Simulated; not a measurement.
Reactions of CH$_{6}$AlBrSi, SMILES `[CH3][Al]([SiH3])[Br]`.

Calculated with an electronic-structure code (gas phase, PBE0-D4/def2-TZVP geometries, no zero-point term in ΔE). CBS: MP2 limit from def2 TZ/QZ plus the TZ coupled-cluster correction, frozen cores. This one scheme is used for every species. DFT in def2-TZVPP. B3LYP here is the variant with VWN-RPA as its local correlation; programs differ in this. For Br outer-core shells are correlated without core-valence functions, which leaves a few kJ/mol of doubt a bond. Scalar relativity is left out up to krypton. One conformer a species, not always the lowest.

```
                                                                                 reaction  CCSD(T)/CBS(def2) (kJ/mol)
                             `[CH3][Al]([SiH3])[Br]` + H₂O → `[CH3][Al]([OH])[Br]` + SiH₄                           ?
                                   `[CH3][Al]([SiH3])[Br]` + H₂ → `[CH3][AlH][Br]` + SiH₄                           ?
                            `[CH3][Al]([SiH3])[Br]` + H₂O → `[CH3][Al]([OH])[SiH3]` + HBr                          35
     `[CH3][Al]([SiH3])[Br]` + `O[SiH2][SiH3]` → `[SiH3]O[SiH2][SiH3]` + `[CH3][AlH][Br]`                         -96
                           `[CH3][Al]([SiH3])[Br]` + `NCSS` → `CNCSS` + `[SiH3][AlH][Br]`                          76
`[CH3][Al]([SiH3])[Br]` + `[F][Zn][CH2]Cl` → `[CH3][Al]([Cl])[Br]` + `[F][Zn][CH2][SiH3]`                        -248
                                    `[CH3][Al]([SiH3])[Br]` → `[CH3][AlH][Br]` + `[SiH2]`                         245
 `[CH3][Al]([SiH3])[Br]` + `C=C[Si](F)(F)F` → `C=[CH][Al]([CH3])[SiH3]` + `F[Si](F)(F)Br`                           ?
                                  `[CH3][Al]([SiH3])[Br]` + H₂ → `[CH3][AlH][SiH3]` + HBr                         162
                     `[CH3][Al]([SiH3])[Br]` + ethylene → `C=[CH][Al]([CH3])[SiH3]` + HBr                         168
```

Problem. Fill in the missing values. (Estimate.)

Solution. Computed: `[CH3][Al]([SiH3])[Br]` + H₂O → `[CH3][Al]([OH])[Br]` + SiH₄: -134.8 kJ/mol; `[CH3][Al]([SiH3])[Br]` + H₂ → `[CH3][AlH][Br]` + SiH₄: -10.8 kJ/mol; `[CH3][Al]([SiH3])[Br]` + `C=C[Si](F)(F)F` → `C=[CH][Al]([CH3])[SiH3]` + `F[Si](F)(F)Br`: +96.9 kJ/mol.

Largest T1 diagnostic: 0.015, for `[F][Zn][CH2]Cl`.

Wall times of runs on species here (2 to 14 atoms): PBE0-D4/def2-TZVPP single point (22 runs), 0.05 to 6.5 s each on 2 to 4 threads; PBE0-D4/def2-TZVP relaxation (22 runs), 0.15 s to 3.1 min each on 2 to 4 threads; CCSD(T)/def2-TZVPP single point (20 runs), 0.1 s to 13 min each on 2 to 4 threads, plus one NVIDIA H100 GPU for 2 of the runs; PBE0-D4/def2-TZVP vibrational analysis (18 runs), 0.15 s to 3.4 min each on 2 to 4 threads. They ran on various AMD EPYC, Arm Neoverse and Intel Xeon processors (where recorded). Some hosts and some GPUs were shared, and the program was a development build.
